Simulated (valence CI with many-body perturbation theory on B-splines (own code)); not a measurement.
## Fl CX: E2, E3, M1, M2 decay

Calculated by valence CI with perturbative core correlation (CI+MBPT): three valence electrons over a frozen Dirac-Fock core [He], radial functions for each j: 11 s, 11 p, 10 d, 8 f, 5 g, 2 h, with the one-electron correlation potential Σ1 (screened to all orders), the two-electron term Σ2, the three-electron term Σ3, Breit, model QED; selected single and double excitations, second order for the rest, scaled by the run's own slope (own B-spline code, finite nucleus).

The last digits are not significant, and no measured levels were compared; by estimate large intervals hold to a few tenths of a per cent, small ones and those within an open d or f shell to about a per cent. The start configuration was taken from a lighter ion of the sequence.

Lines 51 to 100 of 120 in falling wavelength, among levels below 51768 eV, chosen from the decays that carry over 1 % of a level's rate. Wavelengths and rates use the calculated energies. Electric multipoles are in the length gauge, E1 and E2 with the static RPA response of the core. S is in atomic units (e²a₀⁴ for E2 and M2, e²a₀⁶ for E3), for M1 in squared Bohr magnetons. Weak lines are less certain than strong ones. Lines between different terms over intervals too small for the method are left out, as are lines whose strength nearly cancels.

Levels are named by their leading jj configuration (3d3/2^4 stands for four electrons in 3d with j = 3/2), which in mixed levels can hold well under half, so a name can repeat and another be missing. Letters in brackets count levels of one name in rising energy.

| λ vac (Å) | Upper | Lower | Type | A (s⁻¹) | S (a.u.) |
| --- | --- | --- | --- | --- | --- |
| 0.3745 | (2s^2 4f7/2) J=7/2 | (2s^2 2p3/2) J=3/2 | E2 | 9.46e+13 | 4.98e-06 |
| 0.3402 | (2s 2p1/2 3p3/2) J=3/2 [a] | (2s 2p1/2^2) J=1/2 | E2 | 8.94e+12 | 1.46e-07 |
| 0.3400 | (2s 2p1/2 3p3/2) J=5/2 | (2s 2p1/2^2) J=1/2 | E2 | 2.04e+13 | 4.95e-07 |
| 0.3394 | (2s 2p1/2 5p3/2) J=5/2 | (2s 2p1/2 2p3/2) J=5/2 | E2 | 2.30e+12 | 5.55e-08 |
| 0.3391 | (2p1/2^2 5f5/2) J=5/2 | (2p1/2^2 2p3/2) J=3/2 | E2 | 1.56e+13 | 3.76e-07 |
| 0.3391 | (2s^2 5p3/2) J=3/2 | (2s^2 2p3/2) J=3/2 | E2 | 4.32e+12 | 6.91e-08 |
| 0.3388 | (2s 2p1/2 5f7/2) J=7/2 [a] | (2s 2p1/2 2p3/2) J=3/2 [b] | E2 | 1.68e+13 | 5.35e-07 |
| 0.3385 | (2s 2p1/2 5f7/2) J=5/2 | (2s 2p1/2 2p3/2) J=1/2 | E2 | 4.26e+13 | 1.01e-06 |
| 0.3384 | (2s 2p1/2 5f7/2) J=7/2 [b] | (2s 2p1/2 2p3/2) J=3/2 [b] | E2 | 3.37e+13 | 1.07e-06 |
| 0.3384 | (2s 2p1/2 5f7/2) J=5/2 | (2s 2p1/2 2p3/2) J=3/2 [b] | E2 | 1.42e+13 | 3.38e-07 |
| 0.3384 | (2p1/2^2 5f7/2) J=7/2 | (2p1/2^2 2p3/2) J=3/2 | E2 | 6.28e+13 | 1.99e-06 |
| 0.3383 | (2s 2p3/2 3p3/2) J=7/2 | (2s 2p1/2 2p3/2) J=5/2 | E2 | 1.02e+13 | 3.24e-07 |
| 0.3383 | (2s 2p3/2 3p3/2) J=7/2 | (2s 2p1/2 2p3/2) J=5/2 | M1 | 5.18e+12 | 5.95e-02 |
| 0.3382 | (2s^2 3p3/2) J=3/2 | (2s^2 2p1/2) J=1/2 | E2 | 2.69e+13 | 4.25e-07 |
| 0.3382 | (2s^2 3p3/2) J=3/2 | (2s^2 2p1/2) J=1/2 | M1 | 4.96e+12 | 2.85e-02 |
| 0.3380 | (2s 2p3/2 3p3/2) J=3/2 [a] | (2s 2p1/2 2p3/2) J=5/2 | E2 | 1.95e+13 | 3.08e-07 |
| 0.3380 | (2s 2p3/2 3p3/2) J=7/2 | (2s 2p1/2 2p3/2) J=3/2 [a] | E2 | 1.78e+13 | 5.62e-07 |
| 0.3377 | (2s 2p3/2 3p3/2) J=5/2 [a] | (2s 2p1/2 2p3/2) J=5/2 | E2 | 1.45e+13 | 3.42e-07 |
| 0.3377 | (2s 2p1/2 5f5/2) J=5/2 [a] | (2s 2p1/2 2p3/2) J=3/2 [a] | E2 | 1.22e+13 | 2.87e-07 |
| 0.3377 | (2s 2p1/2 5f5/2) J=7/2 | (2s 2p1/2 2p3/2) J=5/2 | E2 | 1.40e+13 | 4.40e-07 |
| 0.3376 | (2s 2p3/2 3p3/2) J=1/2 [b] | (2s 2p1/2 2p3/2) J=3/2 [b] | E2 | 2.32e+13 | 1.82e-07 |
| 0.3374 | (2s^2 5f5/2) J=5/2 | (2s^2 2p3/2) J=3/2 | E2 | 1.80e+13 | 4.21e-07 |
| 0.3370 | (2s 2p1/2 5f7/2) J=7/2 [a] | (2s 2p1/2 2p3/2) J=3/2 [a] | E2 | 4.68e+13 | 1.45e-06 |
| 0.3370 | (2s 2p1/2 5f7/2) J=9/2 | (2s 2p1/2 2p3/2) J=5/2 | E2 | 6.72e+13 | 2.61e-06 |
| 0.3370 | (2s 2p1/2 5f7/2) J=7/2 [b] | (2s 2p1/2 2p3/2) J=5/2 | E2 | 1.47e+13 | 4.55e-07 |
| 0.3367 | (2s 2p1/2 5f7/2) J=7/2 [b] | (2s 2p1/2 2p3/2) J=3/2 [a] | E2 | 1.42e+13 | 4.40e-07 |
| 0.3367 | (2s^2 5f7/2) J=7/2 | (2s^2 2p3/2) J=3/2 | E2 | 6.42e+13 | 1.98e-06 |
| 0.3351 | (2s 2p1/2 3d3/2) J=3/2 [a] | (2s^2 2p1/2) J=1/2 | E2 | 6.85e+13 | 1.03e-06 |
| 0.3350 | (2p1/2 2p3/2 3d3/2) J=5/2 [a] | (2s 2p1/2 2p3/2) J=1/2 | E2 | 6.33e+13 | 1.43e-06 |
| 0.3348 | (2s 2p1/2 3d3/2) J=5/2 | (2s^2 2p1/2) J=1/2 | E2 | 1.93e+14 | 4.36e-06 |
| 0.3348 | (2p1/2 2p3/2 3d3/2) J=7/2 | (2s 2p1/2 2p3/2) J=3/2 [b] | E2 | 1.39e+14 | 4.18e-06 |
| 0.3348 | (2p1/2^2 5d5/2) J=5/2 | (2s 2p1/2 2p3/2) J=3/2 [b] | E2 | 2.91e+13 | 6.56e-07 |
| 0.3346 | (2p1/2^2 3d3/2) J=3/2 | (2s 2p1/2^2) J=1/2 | E2 | 2.48e+14 | 3.71e-06 |
| 0.3342 | (2s 2p3/2 3d3/2) J=7/2 | (2s^2 2p3/2) J=3/2 | E2 | 1.79e+14 | 5.32e-06 |
| 0.3335 | (2p1/2 2p3/2 3d3/2) J=5/2 [a] | (2s 2p1/2 2p3/2) J=5/2 | E2 | 8.07e+13 | 1.78e-06 |
| 0.3334 | (2p1/2 2p3/2 3d3/2) J=7/2 | (2s 2p1/2 2p3/2) J=5/2 | E2 | 9.49e+13 | 2.79e-06 |
| 0.3333 | (2p1/2^2 5d5/2) J=5/2 | (2s 2p1/2 2p3/2) J=5/2 | E2 | 3.28e+13 | 7.23e-07 |
| 0.3332 | (2p1/2 2p3/2 3d3/2) J=5/2 [a] | (2s 2p1/2 2p3/2) J=3/2 [a] | E2 | 8.89e+13 | 1.95e-06 |
| 0.3331 | (2p1/2 2p3/2 3d3/2) J=3/2 [b] | (2s 2p1/2 2p3/2) J=5/2 | E2 | 2.10e+14 | 3.08e-06 |
| 0.3331 | (2p1/2 2p3/2 3d3/2) J=3/2 [a] | (2s 2p1/2 2p3/2) J=3/2 [a] | E2 | 1.82e+14 | 2.67e-06 |
| 0.3330 | (2p1/2 2p3/2 3d3/2) J=1/2 [a] | (2s 2p1/2 2p3/2) J=3/2 [a] | E2 | 2.24e+14 | 1.64e-06 |
| 0.3329 | (2p1/2 2p3/2 3d3/2) J=1/2 [b] | (2s 2p1/2 2p3/2) J=5/2 | E2 | 2.41e+14 | 1.76e-06 |
| 0.3325 | (2s 2p3/2 3d3/2) J=1/2 [b] | (2s^2 2p3/2) J=3/2 | E2 | 1.82e+14 | 1.32e-06 |
| 0.3307 | (2s 2p3/2 3d5/2) J=9/2 | (2s 2p1/2 2p3/2) J=5/2 | M2 | 2.53e+12 | 8.93e-08 |
| 0.3307 | (2s 2p3/2 3d5/2) J=9/2 | (2s 2p1/2 2p3/2) J=5/2 | E3 | 3.71e+11 | 5.10e-09 |
| 0.3304 | (2s 2p3/2 3d5/2) J=9/2 | (2s 2p1/2 2p3/2) J=3/2 [a] | E3 | 7.95e+11 | 1.09e-08 |
| 0.3280 | (2s 2p1/2 3d5/2) J=5/2 [b] | (2s^2 2p1/2) J=1/2 | E2 | 2.58e+14 | 5.24e-06 |
| 0.3279 | (2p1/2^2 3d5/2) J=5/2 | (2s 2p1/2^2) J=1/2 | E2 | 2.45e+14 | 4.97e-06 |
| 0.3279 | (2s 2p1/2 3d5/2) J=3/2 | (2s^2 2p1/2) J=1/2 | E2 | 3.07e+14 | 4.15e-06 |
| 0.2752 | (2s 2p1/2 4p3/2) J=5/2 | (2s 2p1/2^2) J=1/2 | E2 | 9.68e+12 | 8.18e-08 |

The run behind this took 2.1 min on one thread of Arm Neoverse V1. The host was shared with other jobs, which can slow a run.
